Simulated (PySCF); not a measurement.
**Ionisation energy of Rn²⁺ by level of theory**

Rn²⁺ [Xe] 4f14 5d10 6s2 6p4 (3P) → Rn³⁺ [Xe] 4f14 5d10 6s2 6p3 (4S), as a difference of total energies. All numbers are calculated (PySCF 2.14, the spin-free X2C one-electron Hamiltonian (Gaussian nucleus), in aug-cc-pwCVTZ-DK3). The calculations carry no spin-orbit coupling.

| method | ionisation energy (eV) |
| --- | --- |
| UHF | 27.540 |
| M06-2X | 28.582 |
| BP86 | 28.883 |

Spin-orbit coupling is strong in these open shells (close to jj coupling). The scalar numbers leave it out and a first-order estimate fails, so it can dominate the gap to the real levels.

For comparison: 29.4 ± 1 eV (semi-empirical (NIST evaluation); NIST Atomic Spectra Database, ionization energies).
